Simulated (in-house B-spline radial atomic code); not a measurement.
Inner levels of hassium as electrons are removed. A shift is the extra binding of the orbital against the neutral atom ([Rn] 5f14 6d3/2(4) 6d5/2(2) 7s2). The density at the nucleus is averaged over the nuclear charge. Computed with an all-electron radial atomic-structure program (B-spline basis): Dirac-Hartree-Fock, jj configuration that fills j = l - 1/2 first, finite nuclei.

A number in brackets counts the electrons of a j subshell.

```
  ion                    configuration  shift of 3p1/2 (eV)  shift of 3d5/2 (eV)  shift of 3d3/2 (eV)  radius of 3p1/2 (bohr)  radius of 3d5/2 (bohr)  radius of 3d3/2 (bohr)  Σ<r²> (bohr²)  change of density at nucleus (bohr⁻³)
Hs70+                    [Kr] 4d3/2(2)              4358.42              4316.98              4340.54                 0.10431                 0.11308                 0.10718        0.93931                               -11139.8
Hs71+                    [Kr] 4d3/2(1)              4481.89                 4440              4461.55                 0.10422                 0.11292                 0.10706        0.86897                                -6508.5
Hs72+                [Ar] 3d10 4s2 4p6               4606.3              4563.95              4583.47                 0.10414                 0.11277                 0.10694        0.79982                                -1813.9
Hs73+  [Ar] 3d10 4s2 4p1/2(2) 4p3/2(3)                    ?                    ?                    ?                       ?                       ?                       ?              ?                                      ?
Hs74+  [Ar] 3d10 4s2 4p1/2(2) 4p3/2(2)              4846.92              4799.91              4822.81                 0.10398                 0.11251                  0.1067        0.65164                                 8998.3
Hs75+  [Ar] 3d10 4s2 4p1/2(2) 4p3/2(1)              4968.31              4918.93              4943.57                 0.10391                 0.11238                 0.10658          0.579                                14495.4
Hs76+           [Ar] 3d10 4s2 4p1/2(2)              5090.44              5038.66              5065.04                 0.10383                 0.11225                 0.10646         0.5073                                20053.6
Hs77+           [Ar] 3d10 4s2 4p1/2(1)              5220.89              5172.09              5198.57                 0.10384                 0.11208                 0.10629        0.45136                                -2408.5
Hs78+                    [Ar] 3d10 4s2              5352.11              5306.32               5332.9                 0.10376                 0.11191                 0.10613        0.39619                               -25308.6
Hs79+                    [Ar] 3d10 4s1                    ?                    ?                    ?                       ?                       ?                       ?              ?                                      ?
Hs80+                        [Ar] 3d10              5618.44              5569.47              5598.79                 0.10358                 0.11159                 0.10584        0.28295                                -302688
Hs81+           [Ar] 3d3/2(4) 3d5/2(5)               5830.8              5776.63              5812.56                 0.10325                 0.11104                 0.10533        0.26638                                -294566
Hs82+           [Ar] 3d3/2(4) 3d5/2(4)               6044.6              5985.33              6027.95                 0.10292                  0.1105                 0.10482        0.25013                                -286332
Hs83+           [Ar] 3d3/2(4) 3d5/2(3)              6259.84              6195.58              6244.95                 0.10259                 0.10996                 0.10432        0.23421                                -277988
Hs84+           [Ar] 3d3/2(4) 3d5/2(2)                    ?                    ?                    ?                       ?                       ?                       ?              ?                                      ?
Hs85+           [Ar] 3d3/2(4) 3d5/2(1)               6694.6              6620.69              6683.81                 0.10193                 0.10889                 0.10333        0.20326                                -260967
```

**Question.** Fill in the row of Hs73+.

**Answer.** shift of 3p1/2 (eV): 4726.24; shift of 3d5/2 (eV): 4681.58; shift of 3d3/2 (eV): 4702.78; radius of 3p1/2 (bohr): 0.10406; radius of 3d5/2 (bohr): 0.11264; radius of 3d3/2 (bohr): 0.10682; Σ<r²> (bohr²): 0.72525; change of density at nucleus (bohr⁻³): 3561.9.

**Question.** Fill in the row of Hs79+.

**Answer.** shift of 3p1/2 (eV): 5484.93; shift of 3d5/2 (eV): 5437.56; shift of 3d3/2 (eV): 5465.5; radius of 3p1/2 (bohr): 0.10367; radius of 3d5/2 (bohr): 0.11175; radius of 3d3/2 (bohr): 0.10598; Σ<r²> (bohr²): 0.33923; change of density at nucleus (bohr⁻³): -162956.

**Question.** Fill in the row of Hs84+.

**Answer.** shift of 3p1/2 (eV): 6476.5; shift of 3d5/2 (eV): 6407.37; shift of 3d3/2 (eV): 6463.57; radius of 3p1/2 (bohr): 0.10226; radius of 3d5/2 (bohr): 0.10942; radius of 3d3/2 (bohr): 0.10382; Σ<r²> (bohr²): 0.21858; change of density at nucleus (bohr⁻³): -269533.

Cost: 17 timed runs behind this took 0.23 to 2.5 s of wall time each (median 0.48 s), on one thread (processor not recorded).
